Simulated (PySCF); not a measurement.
Calculation: PySCF with TPSSh-D3(BJ)/def2-TZVP // BP86-D3(BJ)/def2-SVP. All species are isolated molecules in the gas phase. One relaxed conformer stands for a flexible species; it need not be the lowest. 

Reference species: [Mo(NH2)4(CH3)2] (neutral, multiplicity 1).

| Item | Value |
|---|---|
| LUMO | -2.36 eV |
| charge on the central atom (Mulliken) | 1.39 e |
| HOMO–LUMO gap | 3.24 eV |
| coordination number | 6 |

Changed species: [Mo(NH2)5(CH3)] (1 of 6 NH2 replaced by CH3; the reference has 2 of 6 NH2 replaced by CH3).

Q: What does the change do to the LUMO, charge on the central atom (Mulliken), HOMO–LUMO gap and coordination number?

A: the LUMO rises by 0.24 eV, to -2.12 eV; the charge on the central atom (Mulliken) rises by 0.06 e, to 1.45 e; the HOMO–LUMO gap rises by 0.10 eV, to 3.34 eV; the coordination number stays essentially unchanged.
